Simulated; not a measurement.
Results of a calculation; reference values are marked as such.
Task: Species: the radium ion Ra44+. Configuration: [Kr] 4d8. Level of theory: scalar-relativistic Kohn-Sham, PBE, spin-unpolarised, spherical densities, point nucleus (a radial shooting solver on a logarithmic mesh with Libxc functionals). Some entries of the table are withheld. Estimate them.

orbital  occ.  eigenvalue (hartree)  <r^2> (bohr^2)  <r> (bohr)
1s          2             -3904.824       0.0002957     0.01455
2s          2             -778.0490        0.004446     0.06116
2p          6                   (1)        0.003896     0.05639
3s          2             -247.4527         0.02807      0.1567
3p          6             -216.1066         0.02950      0.1595
3d         10             -187.6193         0.02435         (2)
4s          2             -108.0859          0.1159      0.3210
4p          6                   (3)          0.1280      0.3363
4d          8             -85.63250          0.1293      0.3363

Result: 
(1) 2p eigenvalue (hartree): -666.9029
(2) 3d <r> (bohr): 0.1446
(3) 4p eigenvalue (hartree): -96.84006

Timing: the run behind this took 0.11 s of wall time on one thread of Arm Neoverse V2. The host was shared with other jobs, which can slow a run.
